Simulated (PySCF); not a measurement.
# Distorted geometries of [Re(CCH)4]+

[Re(CCH)4]+ (triplet). PySCF 2.14.0, UKS r2SCAN, Re def2-SVP with ECP60, C def2-SVP, H def2-SVP; non-relativistic Hamiltonian with scalar-relativistic core potentials where named; density fitting; no spin-orbit coupling. Relaxed geometry:

```xyz
13

Re    0.0000    0.0000    0.0000
C     1.1129    1.1129    1.1129
C     1.8289    1.8289    1.8289
H     2.4531    2.4531    2.4531
C    -1.1129   -1.1129    1.1129
C    -1.8289   -1.8289    1.8289
H    -2.4531   -2.4531    2.4531
C     1.1129   -1.1129   -1.1129
C     1.8289   -1.8289   -1.8289
H     2.4531   -2.4531   -2.4531
C    -1.1129    1.1129   -1.1129
C    -1.8289    1.8289   -1.8289
H    -2.4531    2.4531   -2.4531
```

Problem. Order these distorted geometries by energy above the relaxed one, lowest first.
A.
```xyz
13

Re    0.0266   -0.0169    0.0328
C     1.1454    0.9911    1.1236
C     1.9074    1.8212    1.8533
H     2.5318    2.4814    2.4111
C    -1.1822   -1.1740    1.0570
C    -1.8163   -1.7804    1.7678
H    -2.4415   -2.4767    2.4169
C     1.0301   -1.0962   -1.1611
C     1.8832   -1.8528   -1.7864
H     2.5680   -2.3713   -2.4677
C    -1.2290    1.2299   -1.0970
C    -1.8738    1.8099   -1.7996
H    -2.5498    2.4348   -2.3505
```
B.
```xyz
13

Re   -0.0812   -0.1019   -0.0418
C     0.7451    1.1870    0.9864
C     1.8965    1.9318    1.8487
H     2.6899    2.4410    2.4300
C    -1.1156   -0.8638    1.2691
C    -1.9621   -1.8191    1.8766
H    -2.4155   -2.4571    2.4390
C     1.1199   -1.1531   -1.3378
C     2.0525   -1.9815   -1.5528
H     2.4884   -2.3966   -2.3306
C    -1.0187    0.9640   -1.2928
C    -1.8791    1.7794   -2.1407
H    -2.5200    2.4700   -2.1533
```
C.
```xyz
13

Re    0.0046   -0.0178   -0.0051
C     0.9980    1.0423    1.0762
C     1.7669    1.8152    1.9639
H     2.4215    2.4713    2.4303
C    -1.2012   -1.0941    1.1587
C    -1.8553   -1.7460    1.7230
H    -2.3716   -2.4252    2.4960
C     1.0407   -1.1148   -1.1166
C     1.8782   -1.8883   -1.8683
H     2.5573   -2.4472   -2.3981
C    -1.0060    1.1590   -1.1274
C    -1.8512    1.8336   -1.8336
H    -2.3819    2.4120   -2.4991
```

Solution. A (2.47 eV), C (3.48 eV), B (7.46 eV).

Problem. Which forces (eV/Å) act in the one that lies 3.48 eV up?

Solution. 
```
Re   -2.73  -1.00  -0.23
C     5.59   5.20   5.89
C    -5.31  -5.41  -5.82
H     1.25   1.34   1.08
C    13.63  13.58 -12.28
C   -13.98 -14.76  13.86
H     0.72   1.36  -1.84
C     5.56  -4.74  -4.53
C    -6.15   5.68   5.49
H     1.61  -1.48  -1.43
C    -2.98   2.25  -2.25
C     4.24  -3.33   3.50
H    -1.45   1.32  -1.43
```
Forces carry noise of the integration grid, about 0.01 to 0.03 eV/Å.

No frequency check is given that shows the relaxed geometry to be a minimum. Open shells may have lower solutions than the one found. No other spin state of this charge was computed.

Time and hardware: 4 timed runs behind this (inputs of 13 atoms) took 25 to 61 s of wall time each, on 4 threads of Arm Neoverse V2. The hosts were shared with other jobs.
